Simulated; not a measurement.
Reactions of C2H7BN2Si, SMILES `CB[Si]1(N)C=N1`.

Program: an electronic-structure code. Geometries: PBE0-D4/def2-TZVP. ΔE: electronic, gas phase. CBS: MP2 limit from def2 TZ/QZ plus the TZ coupled-cluster correction, frozen cores. This one scheme is used for every species, atoms too. No spin–orbit coupling; open shells (•) take unrestricted orbitals. Spin–orbit coupling would lower the free atoms: a little for B, C, Si. def2 core potentials past Kr. For Ga, Sn outer-core shells are correlated without core-valence functions, so the limit isn't a true one: a few kJ/mol of doubt a bond, and 10 to 20 or more in all where bonds break to atoms. Scalar relativity is left out up to krypton. Each species was taken in one conformer, which may not be the lowest.

Question: Order these by ΔE at CCSD(T)/CBS, lowest first. (An estimate is asked.)
A. `CB[Si]1(N)C=N1` + `O=CO` → `CBOC=O` + `N[SiH]1C=N1`
B. `CB[Si]1(N)C=N1` + `CCF` → `N[Si]1(F)C=N1` + `CBCC`
C. `CB[Si]1(N)C=N1` + `NBN` → `CBNBN` + `N[SiH]1C=N1`
D. `CB[Si]1(N)C=N1` + `OCO` → `CBOCO` + `N[SiH]1C=N1`
E. `CB[Si]1(N)C=N1` + `[GaH2][SnH3]` → `C[BH][SnH2][GaH2]` + `N[SiH]1C=N1`
F. `CB[Si]1(N)C=N1` + `CC(N)F` → `CBC(C)N` + `N[Si]1(F)C=N1`
G. `CB[Si]1(N)C=N1` → B• + 2 C• + 7 H• + 2 N• + Si•
H. `CB[Si]1(N)C=N1` + `NBF` → `CBBN` + `N[Si]1(F)C=N1`

Answer: B (-223.3 kJ/mol), F (-173.3 kJ/mol), D (-149.8 kJ/mol), C (-134.5 kJ/mol), A (-119.9 kJ/mol), E (-10.2 kJ/mol), H (+16.6 kJ/mol), G (+4894.4 kJ/mol).

Largest T1 diagnostic: 0.018, for `CB[Si]1(N)C=N1`.

Wall times of runs on species here (5 to 15 atoms): PBE0-D4/def2-TZVP relaxation (17 runs), 3 s to 1.9 min each on 2 to 4 threads, plus one NVIDIA H100 GPU for one of the runs; PBE0-D4/def2-TZVP vibrational analysis (14 runs), 11 s to 3.1 min each on 2 to 4 threads, plus one NVIDIA H100 GPU for one of the runs. They ran on various AMD EPYC, Arm Neoverse and Intel Xeon processors (where recorded). Some hosts and some GPUs were shared, and the program was a development build.
